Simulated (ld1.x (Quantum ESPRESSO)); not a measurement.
# Plane-wave convergence, TM potential for Pr

ld1.x (Quantum ESPRESSO) 7.5 input, shortened:

```
&input
   title='Pr', zed=59., rel=1, dft='PBE', iswitch=3,
   config='[Xe] 4f2 5d1 6s2 6p0'
 /
 &inputp
   pseudotype=2, tm=.true., lloc=0,
   nlcc=.true., new_core_ps=.true.
 /
4
5P  2  1   6.00   0.00  1.55  1.55  0.0
5D  3  2   1.00   0.00  3.20  3.20  0.0
4F  4  3   2.00   0.00  1.35  1.35  0.0
5S  1  0   2.00   0.00  1.40  1.40  0.0
 &test
   configts(1)='4f2 5s2 5p6 5d1 6s2 6p0'
 /
```

Occupied shells without a wave of their own: 6s. They enter only through the test configuration that unscreens the potential, and ld1.x also counts them in the model core charge.

The pseudo-atom Hamiltonian at the reference potential is diagonalised in spherical Bessel functions j_l(qr) that vanish at 20 bohr, with q² up to the cutoff. All-electron valence levels (Ry): 5p -1.7619, 6p -0.0988, 5d -0.2205, 4f -0.4568, 5s -3.0993, 6s -0.2798.

Q: How do the lowest levels (Ry) of each channel move with the cutoff, and are there ghosts?

A:

```json
{"cutoff (Ry)": "8", "p #1": "-1.6637", "p #2": "-0.0914", "p #3": "0.0474", "d #1": "-0.1969", "d #2": "0.0432", "f #1": "0.0914", "s #1": "-2.6183", "s #2": "-0.2222", "Σ f·Δε (mRy)": "2793.6"}
{"cutoff (Ry)": "18", "p #1": "-1.7183", "p #2": "-0.0953", "p #3": "0.0460", "d #1": "-0.2205", "d #2": "0.0415", "f #1": "0.0914", "s #1": "-3.0514", "s #2": "-0.2758", "Σ f·Δε (mRy)": "1468.8"}
{"cutoff (Ry)": "30", "p #1": "-1.7588", "p #2": "-0.0990", "p #3": "0.0448", "d #1": "-0.2205", "d #2": "0.0415", "f #1": "0.0914", "s #1": "-3.0686", "s #2": "-0.2798", "Σ f·Δε (mRy)": "1183.3"}
{"cutoff (Ry)": "50", "p #1": "-1.7607", "p #2": "-0.0992", "p #3": "0.0447", "d #1": "-0.2205", "d #2": "0.0415", "f #1": "0.0914", "s #1": "-3.0960", "s #2": "-0.2825", "Σ f·Δε (mRy)": "1111.7"}
{"cutoff (Ry)": "80", "p #1": "-1.7619", "p #2": "-0.0993", "p #3": "0.0447", "d #1": "-0.2205", "d #2": "0.0415", "f #1": "0.0912", "s #1": "-3.0984", "s #2": "-0.2830", "Σ f·Δε (mRy)": "1098.8"}
{"cutoff (Ry)": "120", "p #1": "-1.7619", "p #2": "-0.0993", "p #3": "0.0447", "d #1": "-0.2205", "d #2": "0.0415", "f #1": "-0.2879", "s #1": "-3.0993", "s #2": "-0.2831", "Σ f·Δε (mRy)": "338.0"}
{"cutoff (Ry)": "180", "p #1": "-1.7620", "p #2": "-0.0993", "p #3": "0.0447", "d #1": "-0.2205", "d #2": "0.0415", "f #1": "-0.4542", "s #1": "-3.0993", "s #2": "-0.2831", "Σ f·Δε (mRy)": "5.3"}
{"cutoff (Ry)": "300", "p #1": "-1.7620", "p #2": "-0.0993", "p #3": "0.0447", "d #1": "-0.2205", "d #2": "0.0415", "f #1": "-0.4567", "s #1": "-3.0993", "s #2": "-0.2831", "Σ f·Δε (mRy)": "0.2"}
{"cutoff (Ry)": "400", "p #1": "-1.7620", "p #2": "-0.0993", "p #3": "0.0447", "d #1": "-0.2205", "d #2": "0.0415", "f #1": "-0.4568", "s #1": "-3.0993", "s #2": "-0.2831", "Σ f·Δε (mRy)": "0.0"}
```

Result: no extra level below or beside the all-electron valence levels (p, d, f, s tested); 10 mRy is reached at 180 Ry and 1 mRy at 230 Ry.

ld1.x takes every shell without a wave as core, so the model core holds the 6s electrons as well and exchange and correlation see them twice. This cancels in the reference configuration, but the file is broken for other ones, and its errors say nothing about a proper core correction. 2 of 7 tests not solved or not reliable.

Timing: the calculation behind this took 6.2 s of wall time on one thread (processor not recorded).
